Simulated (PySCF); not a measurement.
InEt2(CH2SiH3), C₅H₁₅InSi.
Bonds: In1–C2, In1–C9, In1–C16, C2–C3, C9–C10, C16–Si17. Hydrogens: H4, H5 on C2; H6, H7, H8 on C3; H11, H12 on C9; H13, H14, H15 on C10; H18, H19 on C16; H20, H21, H22 on Si17.

Theory: PBE0-D3(BJ)/def2-SVP geometry optimisation, gas phase, def2 core potentials past Kr (PySCF).

(1) What internal coordinates does the optimisation give?

Results:

(1) 
```csv
bond,length (Å)
"In1–C2, In1–C9",2.185
In1–C16,2.194
"C2–C3, C9–C10",1.525
C2–H4 and 3 like bonds,1.103
C3–H6 and 5 like bonds,1.103
C16–Si17,1.865
"C16–H18, C16–H19",1.103
"Si17–H20, Si17–H21, Si17–H22",1.500
```

Bonds in one row agree within 0.01 Å and their mean is given. A selection of angles:
```csv
angle,degrees
C2–In1–C9,125.3
C2–In1–C16,119.2
C9–In1–C16,115.6
In1–C2–C3,114.0
In1–C2–H4,108.4
C3–C2–H4,110.9
C3–C2–H5,110.2
H4–C2–H5,106.4
C2–C3–H6,111.8
H6–C3–H7,106.6
In1–C9–C10,114.6
In1–C16–Si17,114.8
In1–C16–H18,107.7
Si17–C16–H18,110.5
H18–C16–H19,107.4
C16–Si17–H20,110.6
C16–Si17–H22,113.7
H20–Si17–H21,107.2
```

Torsions: C9–In1–C2–C3 116° (anticlinal); C2–In1–C9–C10 179° (antiperiplanar); C2–In1–C16–Si17 50° (synclinal). The mirror-image conformer, all signs reversed, is as good.

Of the pairs four or more bonds apart, H8···Si17 is among the closest relative to their van der Waals radii: 3.34 Å, 101 % of the sum of Bondi's values. In1 (indium bonded to 3 C) is planar (angles 125.3°, 119.2° and 115.6°, sum 360.0°, 0.00 Å off the plane of its three neighbours). Si17 (silicon bonded to C and 3 H) is distorted tetrahedral (angles from 106.8° to 113.7°).

Point group: C1 (no symmetry element, even within 0.4 Å). PBE0-D3(BJ)/def2-SVP frequencies: not computed here. One conformer, not necessarily the lowest.

The PBE0-D3(BJ)/def2-SVP geometry optimisation behind this (22 atoms in its input) took 27 min (wall time) on one thread of AMD EPYC, with a peak memory of 0.84 GiB. The host was shared with other jobs.
